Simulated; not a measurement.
## Molecular dynamics of AlBClH$_{5}$OSi

Input file:

```yaml
crystal:
  periodic: [false, false, false]
  atoms:
    - { symbol: Al, position_ang: [-0.628241, -0.666005, 1.526205] }
    - { symbol: O, position_ang: [-0.424894, -1.470931, 0.013567] }
    - { symbol: B, position_ang: [0.335863, -0.974831, -1.001905] }
    - { symbol: Si, position_ang: [0.653959, 1.093553, -0.963171] }
    - { symbol: Cl, position_ang: [-0.253165, 1.522641, 0.898416] }
    - { symbol: H, position_ang: [0.501347, -0.742296, 2.581819] }
    - { symbol: H, position_ang: [-1.941855, -1.046403, 2.182089] }
    - { symbol: H, position_ang: [0.729119, -1.713331, -1.944003] }
    - { symbol: H, position_ang: [-0.441238, 1.415043, -1.89504] }
    - { symbol: H, position_ang: [1.799482, 1.894449, -1.162727] }
magnetization:
  spin_polarized: true
basis:
  gaussian: { orbitals: STO-3G }
hamiltonian:
  xc: r2scanh
  dispersion: d4
md:
  timestep: 0.5
  n_steps: 136
  ensemble: nve
  temperature: 50.0
  initial_velocities: maxwell_boltzmann
  seed: 237360
```

Run as:

```bash
$ dft run input.yaml --threads 1 --pin off --max-ram 2048MiB --backend cpu --events-out ev --progress --plain --runs-dir out
```

It goes on from the last frame of an earlier run, with new velocities.

Output, in part (step lines, the closing report, with atoms numbered from 0):

```
md step     0: t =     0.00 fs  T =    50.0 K  F+E_penalty+E_count = -29459.38853855 eV  E_kin = 0.051704 eV  conserved = -29459.33683455 eV  (24 SCF iters)
md step     1: t =     0.50 fs  T =    75.7 K  F+E_penalty+E_count = -29459.41542473 eV  E_kin = 0.078328 eV  conserved = -29459.33709660 eV  (23 SCF iters)
md step     2: t =     1.00 fs  T =   123.7 K  F+E_penalty+E_count = -29459.46547588 eV  E_kin = 0.127893 eV  conserved = -29459.33758260 eV  (24 SCF iters)
md step     3: t =     1.50 fs  T =   186.5 K  F+E_penalty+E_count = -29459.53102537 eV  E_kin = 0.192807 eV  conserved = -29459.33821814 eV  (24 SCF iters)
md step     4: t =     2.00 fs  T =   254.6 K  F+E_penalty+E_count = -29459.60212788 eV  E_kin = 0.263238 eV  conserved = -29459.33889022 eV  (24 SCF iters)
md step     5: t =     2.50 fs  T =   318.1 K  F+E_penalty+E_count = -29459.66840580 eV  E_kin = 0.328951 eV  conserved = -29459.33945450 eV  (24 SCF iters)
md step     6: t =     3.00 fs  T =   369.0 K  F+E_penalty+E_count = -29459.72135257 eV  E_kin = 0.381596 eV  conserved = -29459.33975627 eV  (27 SCF iters)
md step     7: t =     3.50 fs  T =   403.3 K  F+E_penalty+E_count = -29459.75672121 eV  E_kin = 0.417044 eV  conserved = -29459.33967761 eV  (28 SCF iters)
[... lines left out ...]
Total energy: -29459.81433279 eV, -1082.6282081508 hartree
Atom 0 at    -0.745209    -0.690127     1.571718 Å, force    -0.256873    -0.581923     1.381184 eV/Å
Atom 1 at    -0.042909    -1.411701     0.110005 Å, force    -1.491602    -1.268624     3.585672 eV/Å
Atom 2 at     0.122757    -0.852028    -1.000097 Å, force     1.049838     0.222737    -4.448390 eV/Å
Atom 3 at     0.619636     1.092491    -1.046476 Å, force     1.127806    -0.539268    -1.041865 eV/Å
Atom 4 at    -0.213201     1.460036     0.892089 Å, force    -0.271117     0.926505     0.840370 eV/Å
Atom 5 at    -0.037437    -0.822651     2.912531 Å, force     0.240496    -0.006431    -0.861931 eV/Å
Atom 6 at    -2.254732    -0.813987     1.735237 Å, force     0.598371     0.182082    -0.750443 eV/Å
Atom 7 at    -0.007349    -1.463994    -2.061665 Å, force     0.373059     0.788299     1.110977 eV/Å
Atom 8 at    -0.138414     1.849263    -1.982245 Å, force    -0.486898     0.708390    -0.144633 eV/Å
Atom 9 at     1.989056     1.678782    -1.066479 Å, force    -0.883081    -0.431768     0.329059 eV/Å
Dipole moment:     0.272326     0.296112    -0.352142 e Å
```

The steps, from the saved trajectory:

```tsv
time (fs)	T (K)	potential energy less start (eV)	conserved less start (meV/atom)
0	50	0.000	0.00
2	255	-0.214	-0.21
4	423	-0.388	-0.24
6	514	-0.481	-0.11
8	693	-0.668	-0.30
10	675	-0.648	-0.16
12	676	-0.649	-0.15
14	723	-0.699	-0.29
16	586	-0.556	-0.15
18	492	-0.459	-0.16
20	496	-0.462	-0.13
22	602	-0.572	-0.16
24	740	-0.716	-0.24
26	728	-0.703	-0.22
28	646	-0.617	-0.13
30	639	-0.612	-0.24
32	537	-0.505	-0.15
34	479	-0.445	-0.16
36	436	-0.402	-0.23
38	321	-0.281	-0.08
40	400	-0.364	-0.14
42	589	-0.560	-0.22
44	693	-0.667	-0.18
46	765	-0.741	-0.23
48	707	-0.682	-0.25
50	542	-0.510	-0.07
52	544	-0.513	-0.24
54	474	-0.441	-0.19
56	375	-0.337	-0.11
58	406	-0.370	-0.17
60	467	-0.433	-0.15
62	600	-0.571	-0.16
64	744	-0.721	-0.32
66	620	-0.591	-0.19
68	460	-0.426	-0.14
```

All steps were run. The conserved energy stayed within 0.33 meV per atom of its start (net change -0.14 meV per atom), so the integration is sound. The kinetic energy rose, since the run started high on the potential surface and went downhill. A run of 0.068 ps of so small a system gives no equilibrium averages. Limits of this set-up: minimal basis.

The same pairs are bonded in the first frame and the last. Pairs count as bonded within 1.25 times the sum of covalent radii (0.12 Å more for H–H).

Last frame:

```xyz
10
Properties=species:S:1:pos:R:3
Al -0.745 -0.690 1.572
O -0.043 -1.412 0.110
B 0.123 -0.852 -1.000
Si 0.620 1.093 -1.046
Cl -0.213 1.460 0.892
H -0.037 -0.823 2.913
H -2.255 -0.814 1.735
H -0.007 -1.464 -2.062
H -0.138 1.849 -1.982
H 1.989 1.679 -1.067
```

Time of the run: 17 min on 1 thread of Arm Neoverse V1, on a shared host, peak memory 0.22 GiB.
